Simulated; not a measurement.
U2+, 90 electrons, occupied as [Rn] 5f4. All-electron calculation, scalar-relativistic Kohn-Sham, PBE, spin-polarised, spherical densities, point nucleus; open shells are filled with parallel spins first (spin-orbit coupling, left out, can overturn this in heavy ions). Program: a radial shooting solver on a logarithmic mesh with Libxc functionals.

Local quantities along the radius. ELF = 1/(1 + alpha^2) is the electron localisation function; alpha = (tau - tau_W)/tau_unif compares the Pauli kinetic energy density with that of the uniform gas (summed over spins); r v_xc is r times the local exchange-correlation potential of spin up (hartree bohr). tau is taken from the large components.

r (bohr)	ELF	alpha	r v_xc
0.001209	0.999	0.02272	-0.1832
0.001408	0.999	0.02473	-0.1973
0.001652	0.999	0.02737	-0.2142
0.001939	0.999	0.03072	-0.2334
0.002257	0.999	0.03481	-0.2537
0.002648	0.998	0.04042	-0.2770
0.003108	0.998	0.04795	-0.3023
0.003647	0.997	0.05826	-0.3290
0.004246	0.995	0.07190	-0.3555
0.004983	0.992	0.09244	-0.3837
0.005847	0.985	0.1229	-0.4116
0.006807	0.973	0.1667	-0.4368
0.007988	0.946	0.2380	-0.4609
0.009374	0.890	0.3513	-0.4817
0.011	0.781	0.5289	-0.4986
0.01281	0.625	0.7744	-0.5114
0.01503	0.456	1.093	-0.5225
0.01764	0.352	1.355	-0.5354
0.02053	0.340	1.394	-0.5613
0.02409	0.414	1.189	-0.6179
0.02827	0.552	0.9017	-0.6977
0.03318	0.679	0.6878	-0.7790
0.03863	0.740	0.5929	-0.8422
0.04533	0.727	0.6126	-0.8850
0.0532	0.622	0.7791	-0.9002
0.06193	0.461	1.082	-0.8965
0.07267	0.353	1.353	-0.9018
0.08528	0.401	1.223	-0.9745
0.1001	0.564	0.8792	-1.105
0.1165	0.686	0.6760	-1.206
0.1367	0.690	0.6709	-1.244
0.1604	0.531	0.9399	-1.206
0.1868	0.335	1.409	-1.142
0.2192	0.342	1.389	-1.194
0.2572	0.555	0.8958	-1.373
0.3019	0.704	0.6491	-1.500
0.3514	0.697	0.6593	-1.502
0.4124	0.539	0.9243	-1.389
0.4839	0.336	1.407	-1.243
0.5634	0.345	1.379	-1.223
0.6611	0.552	0.9007	-1.332
0.7759	0.649	0.7351	-1.382
0.9105	0.564	0.8786	-1.342
1.06	0.427	1.157	-1.269
1.244	0.387	1.257	-1.228
1.46	0.485	1.030	-1.229
1.699	0.591	0.8327	-1.211
1.994	0.601	0.8154	-1.135
2.34	0.483	1.034	-0.9906
2.746	0.268	1.652	-0.7984
3.197	0.094	3.096	-0.6413
3.752	0.020	6.970	-0.5420
4.403	0.003	17.02	-0.4574
5.125	0.001	40.29	-0.3573
6.015	0.000	103.0	-0.2449
7.058	0.000	297.2	-0.1483

On this mesh the ELF has minima near r = 0.021, 0.073, 0.19, 0.48, 1.2 bohr, which separate the shells, and maxima near 0.039 (0.74), 0.14 (0.69), 0.30 (0.70), 0.78 (0.65), 2.0 (0.60).

Timing: the run behind this took 0.52 s of wall time on one thread (processor not recorded).
